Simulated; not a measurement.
Basis sets compared for Cu(C2H4)(vinyl) (C4H7Cu). Charge 0, multiplicity 1. Geometry r2SCAN-D4/def2-SVP. The program on 2 threads of AMD EPYC 7R13 on a shared host; times are rough, and most runs start from earlier orbitals.

```
atom   x (Å)   y (Å)   z (Å)
 Cu1   0.036  -0.305   0.040
  C2   2.069  -0.555   0.155
  C3   1.548  -0.427   1.421
  H4   2.257  -1.541  -0.287
  H5   2.488   0.305  -0.379
  H6   1.536   0.540   1.937
  H7   1.305  -1.306   2.029
  C8  -1.696  -0.099  -0.697
  C9  -2.237   1.097  -1.013
 H10  -2.355  -0.962  -0.902
 H11  -1.702   2.047  -0.866
 H12  -3.248   1.205  -1.439
```

Binding counts from free atoms (Cu doublet, C triplet, H doublet) in the same basis, without a counterpoise term.

```csv
level,functions,energy (Eh),HOMO (eV),LUMO (eV),binding per atom (eV),wall time
PBE-D4/def2-SVP,122,-1796.2963,-4.94,-2.49,4.14,1.7 s
PBE-D4/def2-TZVP,211,-1796.7215,-5.13,-2.65,4.07,2.7 s
r2SCAN-D4/def2-TZVP (with forces),211,-1797.0630,-5.24,-2.52,4.00,6.5 s
PBE0-D4/def2-SVP,122,-1796.3141,-6.05,-1.61,4.04,2.1 s
PBE0-D4/def2-TZVP,211,-1796.7261,-6.21,-1.76,3.98,4.3 s
```

Question: Estimate the rows for PBE-D4/def2-TZVPD, r2SCAN-D4/def2-TZVPD, PBE0-D4/def2-TZVPD.

Answer: 
| level | functions | energy (Eh) | HOMO (eV) | LUMO (eV) | binding per atom (eV) | wall time |
| --- | --- | --- | --- | --- | --- | --- |
| PBE-D4/def2-TZVPD | 259 | -1796.7233 | -5.16 | -2.69 | 4.08 | 4 s |
| r2SCAN-D4/def2-TZVPD | 259 | -1797.0643 | -5.25 | -2.55 | 4.00 | 7 s |
| PBE0-D4/def2-TZVPD | 259 | -1796.7275 | -6.24 | -1.81 | 3.98 | 6 s |
